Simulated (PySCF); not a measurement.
Isomers of C8H9Cl. Computed with TDDFT B3LYP/def2-SVPD, vertical, gas phase, core orbitals frozen in the response (PySCF 2.14.0, density-fitted response routines). Geometries: PBE0-D3(BJ)/def2-SVP; one conformer of each isolated species. Triplets are in the Tamm–Dancoff approximation.

Question: Rank by computed HOMO–LUMO gap, lowest first.
A. `Clc1cc(ccc1)CC`
B. `C12(C=CC(CCl)=C2)CC1`
C. `C#C[C@@]1(CCl)CCC=C1`
D. `C#CC(Cl)=C1CCCC1`

Answer: B (5.11 eV), D (5.25 eV), A (6.08 eV), C (6.62 eV).

```tsv
SMILES	gap (eV)	T1 (eV)	f (S1)	first f ≥ 0.01 (nm)	α (au)	LUMO (eV)	S1 mainly
ClCC1=CC2(C=C1)CC2	5.11	3.04	0.044	266	109.1	-1.11	H→L (98%)
C#CC(Cl)=C1CCCC1	5.25	3.16	0.004	243	111.4	-1.18	H→L+1 (96%)
CCc1cccc(Cl)c1	6.08	3.98	0.005	218	109.4	-0.76	H→L (52%)
C#C[C@]1(CCl)C=CCC1	6.62	4.24	0.054	207	104.4	-0.58	H→L (60%)
```

H and L stand for HOMO and LUMO.

- `ClCC1=CC2(C=C1)CC2`: Löwdin shares by element: HOMO carbon 83% or more (atoms not listed hold the other 17%); LUMO carbon 60% or more (atoms not listed hold the other 40%).
- `C#CC(Cl)=C1CCCC1`: Löwdin shares by element: HOMO carbon 58% or more, chlorine 14% (atoms not listed hold the other 28%); LUMO carbon 71% or more (atoms not listed hold the other 29%).
- `CCc1cccc(Cl)c1`: Löwdin shares by element: HOMO carbon 51% or more, chlorine 22% (atoms not listed hold the other 27%); LUMO carbon 68% or more (atoms not listed hold the other 32%).
- `C#C[C@]1(CCl)C=CCC1`: Löwdin shares by element: HOMO carbon 68% or more (atoms not listed hold the other 32%); LUMO carbon 58% or more, chlorine 12% (atoms not listed hold the other 30%).

Timing: 4 timed runs behind this (TDDFT B3LYP/def2-SVPD; inputs of 18 atoms) needed 2.1 to 5.1 min of wall time each, on one thread (processor not recorded).
